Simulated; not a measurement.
Lr, 103 electrons, occupied as [Rn] 5f14 6d1 7s1.5 7p0.5 (fractional occupations, a model configuration). Method: Dirac Kohn-Sham, PBE, spin-unpolarised, spherical densities, point nucleus; open shells fill j = l - 1/2 first; computed with a radial shooting solver on a logarithmic mesh with Libxc functionals.

Unscreened Slater integrals over Kohn-Sham orbitals (hartree). Large and small components are both included. Empty in this configuration: 6d5/2.

| integral | value |
|---|---|
| F0(7p1/2,7p1/2) | 0.19063 |
| F0(7p1/2,6d3/2) | 0.22333 |
| G1(7p1/2,6d3/2) | 0.092812 |
| F0(7p1/2,7s1/2) | 0.21696 |
| G1(7p1/2,7s1/2) | 0.13179 |
| F0(7p1/2,5f7/2) | 0.25043 |
| G4(7p1/2,5f7/2) | 0.0066034 |
| F0(7p1/2,6d5/2) | 0.21537 |
| G3(7p1/2,6d5/2) | 0.064717 |
| F0(6d3/2,6d3/2) | 0.30557 |
| F2(6d3/2,6d3/2) | 0.14804 |
| F0(6d3/2,7s1/2) | 0.27692 |
| G2(6d3/2,7s1/2) | 0.11521 |
| F0(6d3/2,5f7/2) | 0.40756 |
| F2(6d3/2,5f7/2) | 0.10602 |
| G3(6d3/2,5f7/2) | 0.040401 |
| G5(6d3/2,5f7/2) | 0.030094 |
| F0(6d3/2,6d5/2) | 0.28523 |
| F2(6d3/2,6d5/2) | 0.13599 |
| G2(6d3/2,6d5/2) | 0.13531 |
| G4(6d3/2,6d5/2) | 0.085813 |
| F0(7s1/2,7s1/2) | 0.26111 |
| F0(7s1/2,5f7/2) | 0.33497 |
| G3(7s1/2,5f7/2) | 0.015395 |
| F0(7s1/2,6d5/2) | 0.26241 |
| G2(7s1/2,6d5/2) | 0.11632 |
| F0(5f7/2,5f7/2) | 0.90189 |
| F2(5f7/2,5f7/2) | 0.44388 |
| F4(5f7/2,5f7/2) | 0.28942 |
| F6(5f7/2,5f7/2) | 0.21249 |
| F0(5f7/2,6d5/2) | 0.36490 |
| F2(5f7/2,6d5/2) | 0.084244 |
| F4(5f7/2,6d5/2) | 0.039486 |
| G1(5f7/2,6d5/2) | 0.039765 |
| G3(5f7/2,6d5/2) | 0.029399 |
| G5(5f7/2,6d5/2) | 0.021993 |
| F0(6d5/2,6d5/2) | 0.26806 |
| F2(6d5/2,6d5/2) | 0.12747 |
| F4(6d5/2,6d5/2) | 0.080488 |

Timing: the calculation behind this needed 0.35 s of wall time on one thread (processor not recorded).
